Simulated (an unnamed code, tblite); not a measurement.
Forces on cis-Ni(CN)2(CO)2 (NiC4N2O2) at its PBE0-D4/def2-SVP geometry. The state is a singlet with charge 0.

The xTB rows come from tblite.

GFN2-xTB (tblite), largest force 1.88 eV/Å:

```xyz
9
positions Å, forces eV/Å
Ni   -0.010    0.076   -0.089   -0.078    0.598   -0.704
C    -1.139   -0.956    0.935   -0.996   -0.951    0.950
N    -1.922   -1.574    1.531    1.268    1.001   -0.967
C     1.347   -0.631    0.933    1.207   -0.663    0.949
N     2.264   -1.026    1.530   -1.483    0.641   -0.966
C     1.304    0.999   -0.961   -0.464   -0.340    0.324
O     2.154    1.542   -1.462    0.031   -0.034    0.045
C    -1.518    0.632   -0.959    0.537   -0.210    0.323
O    -2.479    0.938   -1.458   -0.021   -0.041    0.045
```

PBE-D4/def2-TZVP (unnamed code), largest force 1.66 eV/Å:

```
Ni -0.039 0.298 -0.351
C 0.450 0.316 -0.298
N -0.513 -0.411 0.398
C -0.516 0.190 -0.298
N 0.601 -0.265 0.397
C -1.278 -0.786 0.718
O 1.112 0.699 -0.643
C 1.437 -0.432 0.716
O -1.255 0.391 -0.641
```

PBE0-D4/def2-TZVP (unnamed code), largest force 0.90 eV/Å:

```
Ni 0.010 -0.074 0.086
C -0.633 -0.454 0.430
N 0.607 0.481 -0.465
C 0.728 -0.276 0.430
N -0.711 0.308 -0.464
C 0.515 0.343 -0.320
O -0.508 -0.334 0.311
C -0.587 0.199 -0.319
O 0.577 -0.193 0.310
```

Wall time of the runs with 9 atoms in the input: PBE-D4/def2-TZVP single point in the unnamed code, 8 s on 4 threads; PBE0-D4/def2-TZVP single point in the unnamed code, 18 s on 4 threads. They ran on Arm Neoverse N1. Each time covers all that its run computed. The hosts were shared, so the times are rough. The unnamed code was a development build.
